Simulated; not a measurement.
Species: the helium ion He+. Configuration: 1s0.5 2s0.5 (fractional occupations, a model configuration). Method: non-relativistic Kohn-Sham, B86b exchange with PBE correlation, spin-unpolarised, spherical densities, point nucleus; without spin polarisation the odd electron is poorly described; computed with a radial shooting solver on a logarithmic mesh with Libxc functionals.

Radial electron density D(r) = 4 pi r^2 rho(r):

```
   r/bohr * D(r) (the largest magnitude, 0.586, reaches the edge; | marks zero)
  0.04047 | *
  0.04943 |   *
   0.0599 |    *
  0.07258 |      *
  0.08794 |         *
   0.1066 |            *
   0.1291 |                *
   0.1577 |                      *
   0.1911 |                            *
   0.2315 |                                   *
   0.2805 |                                           *
   0.3399 |                                                 *
   0.4118 |                                                     *
    0.499 |                                                      *
   0.6095 |                                                  *
   0.7385 |                                           *
   0.8948 |                                *
    1.084 |                     *
    1.314 |             *
    1.592 |          *
    1.944 |           *
    2.356 |              *
    2.854 |                *
    3.459 |             *
    4.191 |        *
    5.078 |   *
    6.202 |*
    7.515 *
    9.106 *
```

D(r) has 2 maxima, at r = 0.472, 2.81 bohr, and minima at 1.66 bohr, inside which lie 0.52 electrons.

The calculation behind this took 0.05 s of wall time on one thread (processor not recorded).
